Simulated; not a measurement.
The numbers below are computed, except where a source is named.
Question: All-electron atom: Md77+ in [Ar] 3d6. Level of theory: scalar-relativistic Kohn-Sham, PBE, spin-polarised, spherical densities, finite nucleus; open shells are filled with parallel spins first (spin-orbit coupling, left out, can overturn this in heavy ions); Fermi nuclear charge, rms radius 5.89 fm (estimated from 0.836 A^(1/3) + 0.57 fm) (a radial shooting solver on a logarithmic mesh with Libxc functionals). Some entries of the table are withheld. Estimate them.

orbital  occ.  eigenvalue (hartree)  <r> (bohr)  r(max) (bohr)
1s up       1             -5600.253     0.01180       0.006775
1s down     1             -5600.241     0.01180       0.006775
2s up       1             -1264.936     0.04932        0.04147
2s down     1             -1264.043     0.04929        0.04145
2p up       3             -1056.661     0.04725        0.03649
2p down     3             -1055.851     0.04721        0.03647
3s up       1             -474.9021      0.1240         0.1162
3s down     1             -473.6707      0.1241         0.1163
3p up       3             -416.6446      0.1287         0.1204
3p down     3             -415.4824      0.1289         0.1204
3d up       5             -377.7740         (1)            (2)
3d down     1             -376.3213         (3)            (4)
4s up       0             -242.6645      0.2397         0.2397
4s down     0             -242.2102      0.2400         0.2400
4p up       0             -220.1019      0.2516            (5)
4p down     0             -219.6796      0.2519            (6)

Answer: 
(1) 3d up <r> (bohr): 0.1163
(2) 3d up r(max) (bohr): 0.09779
(3) 3d down <r> (bohr): 0.1165
(4) 3d down r(max) (bohr): 0.09792
(5) 4p up r(max) (bohr): 0.2531
(6) 4p down r(max) (bohr): 0.2535

The calculation behind this took 0.14 s on one thread (processor not recorded).
